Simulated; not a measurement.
No III, 100 electrons, occupied as [Rn] 5f14 (the NIST ground configuration). Calculated with a radial shooting solver on a logarithmic mesh with Libxc functionals: Dirac Kohn-Sham, PBE, spin-unpolarised, spherical densities, point nucleus.

Unscreened Slater integrals over Kohn-Sham orbitals (cm^-1). Large and small components are both included.

F0(5f7/2,5f7/2): 187950
F2(5f7/2,5f7/2): 91722
F4(5f7/2,5f7/2): 59531
F6(5f7/2,5f7/2): 43608
F0(5f7/2,5f5/2): 191420
F2(5f7/2,5f5/2): 93592
F4(5f7/2,5f5/2): 60818
G2(5f7/2,5f5/2): 93412
G4(5f7/2,5f5/2): 60725
G6(5f7/2,5f5/2): 44515
F0(5f7/2,6p3/2): 139690
F2(5f7/2,6p3/2): 57808
G2(5f7/2,6p3/2): 35698
G4(5f7/2,6p3/2): 26345
F0(5f7/2,6p1/2): 160630
G4(5f7/2,6p1/2): 38964
F0(5f5/2,5f5/2): 195050
F2(5f5/2,5f5/2): 95663
F4(5f5/2,5f5/2): 62265
F0(5f5/2,6p3/2): 141000
F2(5f5/2,6p3/2): 57065
G2(5f5/2,6p3/2): 33674
G4(5f5/2,6p3/2): 25093
F0(5f5/2,6p1/2): 162630
G2(5f5/2,6p1/2): 52401
F0(6p3/2,6p3/2): 121060
F2(6p3/2,6p3/2): 65884
F0(6p3/2,6p1/2): 131600
G2(6p3/2,6p1/2): 64460
F0(6p1/2,6p1/2): 146880

Run time: the run behind this took 0.21 s on one thread (processor not recorded).
